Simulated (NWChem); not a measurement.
```csv
,SMILES,formula,geometry optimised at
A,[O]([SnH2][F])C,CH5FOSn,PBE0/def2-SVP
B,[OH2]->[Cu][Cl],CuH2OCl,B3LYP/6-31G* (spherical d)
C,[CH3][Ge]([NH2])([NH2])[NH2],CH9GeN3,PBE0/def2-SVP
D,[BeH][Br],BeHBr,B3LYP/6-31G* (spherical d)
```

Rank by dipole moment, lowest first, as NWChem gives it at B3LYP/def2-SVPD; def2 core potentials past Kr. Flexible species stand in one conformer each, which need not be the lowest.

D (0.27 D), C (2.11 D), A (2.58 D), B (8.44 D)
